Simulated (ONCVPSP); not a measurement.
**Building the ONCV potential for Al (PW91, scalar-relativistic).**

aluminium (Al), optimised norm-conserving Vanderbilt (ONCV), made with ONCVPSP 4.0.1 (PW91, scalar-relativistic). Core [Ne], reference 3s2 3p1. Waves: 3s: rc 0.65 bohr, ncon 5, nbas 8, qcut 7.9 1/bohr, 2 projectors, debl 3.4 Ha; 3p: rc 1.90 bohr, ncon 4, nbas 7, qcut 4.4 1/bohr, 3 projectors, debl 2.9 Ha; d scattering state at 0.1 Ha: rc 2.05 bohr, ncon 4, nbas 7, qcut 4.1 1/bohr, 2 projectors, debl 2 Ha. Local part: polynomial inside 0.50 bohr (lpopt 5, dvloc0 0 Ha). Core correction: none.

All-electron outer shells of the reference configuration (PW91, scalar-relativistic, ld1.x):

```tsv
shell	level (eV)	outermost node (bohr)	outermost maximum (bohr)
2s	-108.23	0.16	0.50
2p	-69.80	–	0.43
3s	-7.79	0.80	2.09
3p	-2.74	0.82	2.64
```

**Question.** Does the generator finish with these settings?

**Answer.** No. ONCVPSP 4.0.1 stopped with "oncvpsp: lschvkbb ERROR 1 0 100": the bound-state solver with the separable projectors failed. The 3s radius of 0.65 bohr lies inside the outermost node of the all-electron wave at 0.80 bohr.

Cost: the ONCVPSP run behind this lasted 1.5 s of wall time on one thread (processor not recorded).
